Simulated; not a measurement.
The mean radii <r> (bohr) of the occupied orbitals of an atom or ion are listed with their occupations. All-electron calculation, non-relativistic Kohn-Sham, TPSS, spin-polarised, spherical densities, point nucleus; meta-GGA in the generalised Kohn-Sham scheme. Program: a radial shooting solver on a logarithmic mesh with Libxc functionals.

| orbital | occ. | <r> |
|---|---|---|
| 1s down | 1 | 0.01643 |
| 1s up | 1 | 0.01643 |
| 2s up | 1 | 0.06878 |
| 2s down | 1 | 0.06878 |
| 2p up | 3 | 0.05801 |
| 2p down | 3 | 0.05801 |
| 3s up | 1 | 0.1712 |
| 3s down | 1 | 0.1712 |
| 3p up | 3 | 0.1624 |
| 3p down | 3 | 0.1624 |
| 3d up | 5 | 0.1408 |
| 3d down | 5 | 0.1408 |
| 4s up | 1 | 0.3654 |
| 4s down | 1 | 0.3654 |
| 4p up | 3 | 0.3650 |
| 4p down | 3 | 0.3650 |
| 4d up | 5 | 0.3615 |
| 4d down | 5 | 0.3614 |
| 4f up | 7 | 0.3488 |
| 4f down | 7 | 0.3487 |
| 5s up | 1 | 0.7574 |
| 5s down | 1 | 0.7562 |
| 5p up | 3 | 0.7902 |
| 5p down | 3 | 0.7887 |
| 5d up | 5 | 0.8802 |
| 5d down | 5 | 0.8784 |
| 6s up | 1 | 1.689 |
| 6s down | 1 | 1.700 |
| 6p up | 3 | 1.895 |
| 6p down | 3 | 1.912 |
| 5f up | 3 | 1.301 |
| 6d up | 1 | 2.900 |
| 7s up | 1 | 4.657 |
| 7s down | 1 | 4.843 |

Name the element and its charge. Open shells, if any, are filled with parallel spins first.

Answer. Z = 92, uranium, charge 0: U in [Rn] 5f3 6d1 7s2. The 1s radius gives Z: for a bare nucleus <r> = 1.5/Z, 0.0163 bohr for Z = 92, and screening makes it slightly larger (0.01643 here). The occupations add up to 92, and the charge is Z minus that.

The calculation behind this took 0.38 s of wall time on one thread (processor not recorded).
